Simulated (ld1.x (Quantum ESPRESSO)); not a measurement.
**Logarithmic derivatives: dysprosium (Dy), PAW**

Dy, PAW, made with ld1.x (Quantum ESPRESSO) 7.5 (Wu–Cohen, fully relativistic). Core [Kr] 4d10 4f9, reference 5s2 5p6 5d1 6s1.5 6p0.5. Waves: 5s (bound): rcut 2.10, rcutus 2.55 bohr; 6s (bound): rcut 2.10, rcutus 2.55 bohr; 5p (bound): rcut 2.00, rcutus 2.05 bohr; 6p (bound): rcut 2.00, rcutus 2.05 bohr; 5d (bound): rcut 1.65, rcutus 2.10 bohr; 5d channel at 0.25 Ry: rcut 1.65, rcutus 2.10 bohr. Local part: all-electron potential smoothed inside 2.05 bohr (lloc = -2). Core correction: Bessel-smoothed model core inside 1.10 bohr. Augmentation charge: BESSEL, radius 1.50 bohr.

Open shells are filled in proportion to 2j + 1 (rel_dist='average').

The phase is arctan(r·u′/u) with u = r·R(r), unwrapped; energies in Ry, scanned from -6 to 5 Ry. A pole is an energy at which the radial function vanishes at the test radius. The pseudo phase is shifted by a multiple of π to meet the all-electron one at the reference energy, and phase errors are pseudo minus all-electron; the curves can meet again beyond the range given. Levels narrower than the energy grid can be missing from the lists of poles.

Problem. For each channel, where are the poles, and over which energies does the pseudopotential scatter like the atom?

Solution.

```csv
channel,radius (bohr),reference energy (Ry),"poles, all-electron","poles, pseudo",unbroken range about the reference energy with phases within 0.05 rad,phase error 1 Ry above the reference energy (rad)
s,2.76,-0.34,"-3.87, 2.86","-3.87, 1.82",below 0.3,-0.068
p1/2,2.76,-0.13,"-2.26, 4.03","-2.26, 3.92",the whole range,-0.003
p3/2,2.76,-0.11,"-1.83, 4.51","-1.83, 4.38",the whole range,-0.001
d3/2,2.76,-0.22,0.63,0.63,the whole range,-0.000
d5/2,2.76,-0.20,0.70,0.70,the whole range,-0.000
```

The ghost test of this file was not conclusive.

Phases in the d5/2 channel:

| E (Ry) | all-electron | pseudo |
| --- | --- | --- |
| -6.00 | 1.420 | 1.420 |
| -5.74 | 1.416 | 1.416 |
| -5.48 | 1.412 | 1.412 |
| -5.22 | 1.408 | 1.408 |
| -4.96 | 1.403 | 1.403 |
| -4.70 | 1.398 | 1.398 |
| -4.44 | 1.393 | 1.393 |
| -4.18 | 1.387 | 1.387 |
| -3.92 | 1.380 | 1.380 |
| -3.66 | 1.373 | 1.373 |
| -3.40 | 1.364 | 1.364 |
| -3.14 | 1.354 | 1.354 |
| -2.88 | 1.343 | 1.343 |
| -2.62 | 1.329 | 1.329 |
| -2.36 | 1.313 | 1.313 |
| -2.10 | 1.293 | 1.293 |
| -1.84 | 1.267 | 1.267 |
| -1.58 | 1.232 | 1.232 |
| -1.32 | 1.181 | 1.181 |
| -1.06 | 1.100 | 1.100 |
| -0.80 | 0.950 | 0.950 |
| -0.54 | 0.593 | 0.593 |
| -0.28 | -0.317 | -0.317 |
| -0.02 | -1.087 | -1.087 |
| 0.24 | -1.373 | -1.373 |
| 0.50 | -1.506 | -1.506 |
| 0.76 | -1.586 | -1.586 |
| 1.02 | -1.644 | -1.644 |
| 1.28 | -1.692 | -1.692 |
| 1.54 | -1.738 | -1.738 |
| 1.80 | -1.787 | -1.787 |
| 2.06 | -1.844 | -1.844 |
| 2.32 | -1.918 | -1.918 |
| 2.58 | -2.024 | -2.025 |
| 2.84 | -2.197 | -2.199 |
| 3.10 | -2.514 | -2.520 |
| 3.36 | -3.085 | -3.097 |
| 3.62 | -3.713 | -3.725 |
| 3.88 | -4.091 | -4.099 |
| 4.14 | -4.290 | -4.295 |
| 4.40 | -4.406 | -4.410 |
| 4.66 | -4.481 | -4.484 |
| 4.92 | -4.533 | -4.537 |

Timing: the run behind this took 2.1 s on one thread (processor not recorded).
